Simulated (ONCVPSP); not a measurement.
**Pseudopotential generation for At: ONCV, revPBE, scalar-relativistic.**

```
Element                 : At
Generator               : ONCVPSP 4.0.1
Type                    : optimised norm-conserving Vanderbilt (ONCV)
Functional              : revPBE
Relativity              : scalar-relativistic
Frozen core             : [Xe] 4f14 5d10
Valence charge          : 7
Reference configuration : 6s1.75 6p5.25
Partial waves           : 6s: rc 1.55 bohr, ncon 5, nbas 9, qcut 3.9 1/bohr, 1 projector; 6p: rc 1.90 bohr, ncon 3, nbas 7, qcut 4.1 1/bohr, 2 projectors, debl 3.7 Ha
Local potential         : polynomial inside 1.45 bohr (lpopt 5, dvloc0 3 Ha)
Core correction         : none
```

Poles of the logarithmic derivatives, all-electron (AE) and pseudo (PS). s: poles at 4.3 (AE) and 3.3 (PS) Ha. p: poles at 2.9 (AE) and 2.9, 4.1 (PS) Ha. Test radii: s 1.57, p 1.93 bohr.

- Cutoffs needed: 89 Ha and 101 Ha (the cutoffs (Ha) at which the residual kinetic energy of the hardest occupied pseudo-wave falls to 1 and 0.1 mHa per electron)
- Ghost test: ghosts flagged at negative energy: s at -64.2 eV; GHOST(+) flagged for p at 110.1 eV; a true bound ghost makes a file unfit for plane-wave use
- Largest excitation error: -51 meV (all-electron minus pseudo) for 6s2 6p3, out of 4 test configurations

The ONCVPSP run behind this took 3.6 s (wall time) on one thread (processor not recorded).
